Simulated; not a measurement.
GaMe2(PH2) (C₂H₈GaP), relaxed as a singlet with RKS PBE0-D4/def2-SVP, starting from the GFN2-xTB geometry. Force threshold 0.02 eV/Å.

Start:

```
atom   x (Å)   y (Å)   z (Å)
 Ga1  -0.192  -0.171   0.082
  C2   1.549   0.931   0.111
  H3   2.425   0.306   0.317
  H4   1.505   1.699   0.891
  H5   1.708   1.438  -0.844
  C6  -1.743   0.419  -1.128
  H7  -1.459   0.362  -2.183
  H8  -2.029   1.455  -0.924
  H9  -2.624  -0.213  -0.981
 P10  -0.358  -2.109   1.443
 H11   0.776  -2.630   0.808
 H12   0.442  -1.489   2.409
```

(1) Estimate the energy that the relaxation releases and the steps that it takes.

(2) Does the start keep its bonding?

(3) Predict the relaxed structure.

Results:

(1) 0.26 eV, in 16 steps; 24 s on 4 threads of Arm Neoverse V2 on a shared host. The force fell under the threshold at step 15, but the optimiser went on. No frequencies were taken in this run, so the end may be a saddle point.

(2) By distances, no bond broke or formed. The bond that changes most is Ga1–C2, from 2.06 to 1.97 Å (atoms count from 1).

(3) 
Cartesian coordinates in Å:
```
Ga -0.062 -0.033 0.135
C 1.511 1.156 0.162
H 2.445 0.575 0.206
H 1.480 1.782 1.070
H 1.549 1.823 -0.712
C -1.544 0.217 -1.140
H -1.165 0.167 -2.174
H -1.980 1.222 -1.008
H -2.345 -0.527 -1.025
P -0.253 -1.644 1.806
H -0.744 -2.669 0.940
H 1.109 -2.069 1.741
```
Bond lengths: 2 × C–Ga 1.97 Å; 1 × Ga–P 2.33 Å; 6 × C–H 1.10 Å; 2 × H–P 1.43 Å.
